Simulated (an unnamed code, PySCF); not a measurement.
This unnamed-code input computes the CAM-B3LYP/def2-TZVPD energy of AsF3 in an excited triplet state at a C2v geometry (the ground state is the pyramidal closed-shell singlet):

Unnamed-code input:
```yaml
crystal:
  periodic: [false, false, false]
  atoms:
    - {symbol: F, position_ang: [-0.89057474, -1.27322124, -0.24797062]}
    - {symbol: As, position_ang: [0.08678798, 0.12407751, 0.02416515]}
    - {symbol: F, position_ang: [1.73539527, -0.60398716, 0.07682291]}
    - {symbol: F, position_ang: [-1.16304310, 1.42225755, 0.08254218]}
basis:
  gaussian:
    orbitals: def2-TZVPD
hamiltonian:
  xc: {name: CAM-B3LYP}
magnetization: {spin_polarized: true, initial_magnetization: 2}
output: {forces: true}
```

Task: Write the same calculation for PySCF and say what it gives.

Result: 
```python
from pyscf import gto, scf, dft

mol = gto.M(
    atom='''
    F    -0.89057474   -1.27322124   -0.24797062
    As    0.08678798    0.12407751    0.02416515
    F     1.73539527   -0.60398716    0.07682291
    F    -1.16304310    1.42225755    0.08254218
    ''',
    basis='def2-tzvpd',
    charge=0,
    spin=2,
    verbose=4,
)

mf = dft.UKS(mol, xc='camb3lyp').density_fit(auxbasis='def2-universal-jkfit')
mf.grids.level = 3
mf.conv_tol = 1e-9
mf.max_cycle = 100
mf.max_memory = 1500
mf.kernel()
if not mf.converged:
    mf = mf.newton()
    mf.kernel(mf.make_rdm1())
for _ in range(2):
    mo, _, stable, _ = mf.stability(return_status=True)
    if stable:
        break
    mf.kernel(mf.make_rdm1(mo, mf.mo_occ))
mf.analyze()
```
It gives -2535.55333 Eh, and the unnamed code -2535.55326 Eh, a difference of 0.07 mEh, from the treatment of integrals and grids.
